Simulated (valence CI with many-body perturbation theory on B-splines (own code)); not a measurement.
## Which ion has this spectrum?

A relativistic CI+MBPT calculation for an atom or ion with 51 electrons gives these levels (eV):

```tsv
J	Parity	E	g
5/2	odd	0.000	0.65
7/2	odd	6.857	0.93
5/2	odd	8.315	0.94
3/2	odd	8.978	0.87
1/2	odd	10.045	-0.28
9/2	odd	10.709	1.03
15/2	odd	11.819	1.01
11/2	odd	12.468	1.05
7/2	odd	12.941	1.19
13/2	odd	13.233	1.04
9/2	odd	15.313	1.19
5/2	odd	16.968	1.28
11/2	odd	17.618	1.20
9/2	odd	18.372	0.98
```

The energies are calculated, and their last digits are not significant.

Problem. Which is it?
A. Rn35+
B. At34+
C. Ra37+
D. Th39+

Solution. C. Ra37+, ground level (4f5/2^5) J=5/2.

Time and hardware: the run behind this took 6.2 min of wall time on one thread of Intel Xeon at 2.3 GHz. The host was shared with other jobs, which can slow a run.
